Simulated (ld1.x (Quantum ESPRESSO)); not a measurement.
Results of a calculation; reference values are marked as such.
**Hardness and transferability of assorted potentials**

Generated with ld1.x 7.5 (TM, RRKJ, ultrasoft, PAW), atompaw 4.2 or ONCVPSP 4.0.1. The cutoff is in Ry: for ld1.x and atompaw files where the sum of valence levels is converged to 10 mRy in a Bessel basis, for ONCV files where the hardest occupied wave has 1 mHa per electron of residual kinetic energy. The error is the largest all-electron minus pseudo excitation energy over each file’s own test configurations (ionisations up to +4, promotions, holes and added fractions of an electron), all of which were solved. The labels leave out finer settings (local radius, basis sizes, second energies), which also bear on the numbers. Spin-polarised tests are not counted. The rows are a selection from randomly drawn settings: files with unsolved tests, undetermined cutoffs or missed reference levels are left out.

A true bound ghost makes a file unfit for plane-wave use even where its test errors are small: the radial tests pick states by their node count and pass the ghost by.

| element | potential | cutoff (Ry) | largest error (meV) | bound ghosts |
| --- | --- | --- | --- | --- |
| Be | ultrasoft, PBE, scalar-relativistic, rc 1.70/4.60/4.30 (spd), local d, core correction yes, reference 2s1 2p1 | 6 | -264 | none |
| Sc | TM, PBEsol, scalar-relativistic, rc 2.90/3.75/2.35/3.20 (spdf), local f, core correction yes, reference 3d1 4s1.75 4p0 | 35 | -97 | none |
| Mn | ultrasoft, PBE, scalar-relativistic, rc 2.60/2.50/1.35 (spd), local smoothed, core correction yes, reference 3d5 4s1 4p1 | 55 | -586 | s |
| Br | ultrasoft, LDA (PZ), non-relativistic, rc 1.55/1.25 (sp), local smoothed, core correction yes, reference 4s2 4p5 | 25 | -228 | p |
| Po | ultrasoft, PBE, scalar-relativistic, rc 1.75/2.15 (sp), local smoothed, core correction yes, reference 6s2 6p2 | 12 | -233 | s, p, d |
| At | TM, PW91, scalar-relativistic, rc 1.65/1.95/1.15 (spd), local s, core correction yes, reference 5d10 6s2 6p5 | 110 | -17 | none |

Task: Fill in the row for Fr: TM, PBE, scalar-relativistic, rc 4.20/4.20/3.40 (spd), local s, core correction yes, reference 7s1 7p0.

Result: cutoff 6 Ry, largest error -14 meV, bound ghosts: p.

Task: Fill in the row for Sn: TM semilocal, PBE, scalar-relativistic, rc 1.50/2.45/2.65 (spd), local s, core correction no, reference 5s2 5p2.

Result: cutoff 35 Ry, largest error +176 meV, bound ghosts: none.

Timing: 8 timed runs behind this took 1 to 2.9 s of wall time each (median 1.8 s), on one thread (processor not recorded).
